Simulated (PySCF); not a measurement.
AlHFCl, SMILES [F][AlH][Cl]. Atoms are numbered in the order given.

```xyz
4

Al    -0.5080    -0.5577     0.0000
H     -2.0382    -0.9145     0.0000
F      0.6198    -1.7743     0.0000
Cl     0.1803     1.4196     0.0000
```

Geometry optimised at PBE-D3(BJ)/def2-TZVP.

Calculation: PBE/def2-TZVPD run with PySCF.

Mulliken values depend strongly on the basis, most of all with diffuse functions as here. ESP charges are fitted to the potential on shells at 1.4 to 2.0 van der Waals radii. Atomic charges (e):

```csv
atom,ESP fit,meta-Löwdin,IAO,Mulliken
Al1,0.86,0.96,1.08,0.44
H2,-0.21,-0.13,-0.20,-0.02
F3,-0.38,-0.52,-0.55,-0.25
Cl4,-0.28,-0.31,-0.34,-0.17
```
